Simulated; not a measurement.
An input meant for Zr(OH)Cl3 (ZrCl₃OH) (charge 0, triplet).

```yaml
crystal:
  periodic: [false, false, false]
  atoms:
    - {symbol: Zr, position_ang: [-0.032727, -0.057310, -0.403321]}
    - {symbol: O, position_ang: [0.118106, 0.207198, 1.464918]}
    - {symbol: H, position_ang: [0.195957, 0.343606, 2.420279]}
    - {symbol: Cl, position_ang: [2.122954, -0.172446, -1.338449]}
    - {symbol: Cl, position_ang: [-1.216803, 1.746661, -1.340532]}
    - {symbol: Cl, position_ang: [-1.187477, -2.067699, -0.802885]}
basis:
  gaussian: {orbitals: def2-TZVP}
magnetization: {spin_polarized: true, initial_magnetization: 2}
hamiltonian: {xc: {name: wB97X}}
kpoints: {mp_grid: {grid: [2, 2, 2]}}
output: {forces: true}
```

```sh
$ dft run in.yaml --threads 4 --pin off --events-out ev --progress --plain --max-ram 3916MiB
```

Task: Predict how the program answers.

Result: The input was rejected before any iteration. The input holds a key that doesn't belong there.
```
Error: invalid value for `basis.gaussian`: such a run doesn't read kpoints; remove what it names
```

The run behind this (6 atoms in its input) lasted 0.05 s of wall time on 4 threads of Arm Neoverse V1. The host was shared, so the time is rough. The program was a development build.
